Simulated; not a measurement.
Consider the redistribution: `[OH][Hf]([Cl])([Cl])[SeH]` + `F[SiH]1[CH2][AlH]1` → `[SeH][SiH]1[CH2][AlH]1` + `[OH][Hf]([F])([Cl])[Cl]`.

Calculated with an electronic-structure code (gas phase, PBE0-D4/def2-TZVP geometries, no zero-point term in ΔE). CCSD(T)/CBS is the MP2 limit (def2-TZVPP, def2-QZVPP) plus CCSD(T) − MP2 in def2-TZVPP, frozen cores. DFT in def2-TZVPP. B3LYP here is the variant with VWN-RPA as its local correlation; programs differ in this. def2 core potentials past Kr. For Hf, Se outer-core shells are correlated without core-valence functions, which leaves a few kJ/mol of doubt a bond. Scalar relativity is left out up to krypton. One conformer a species, not always the lowest.

```csv
level,ΔE (eV)
r2SCAN-D4,-0.28
PBE0-D4,-0.29
r2SCAN,-0.28
B3LYP,-0.25
MP2/def2-TZVPP,-0.16
CCSD/def2-TZVPP,-0.18
CCSD(T)/def2-TZVPP,-0.18
HF/CBS(def2),-0.14
```

**Question.** What does CCSD(T)/CBS give? (Estimate.)

**Answer.** The program gave: -0.18 eV. The listed levels differ from it by -0.10, -0.11, -0.10, -0.07, 0.02, 0.00, 0.00, 0.04 eV.

Largest T1 diagnostic among the species: 0.015.

From PBE to PBE0 (25 % exact exchange), in def2-TZVPP and without D4, ΔE moves by +0.05 eV.

CCSD(T)/CBS has its own doubt, a few kJ/mol and more with outer-core shells, so smaller differences from it don't rank the levels.

Wall-clock times of runs on species here (6 to 9 atoms): PBE0-D4/def2-TZVPP single point (4 runs), 3.1 to 7 s each on 2 to 4 threads; PBE0-D4/def2-TZVP vibrational analysis (2 runs), 95 s to 2.3 min each on 2 threads. They ran on various AMD EPYC and Arm Neoverse processors (where recorded). Some hosts were shared with other jobs. The program was a development build.
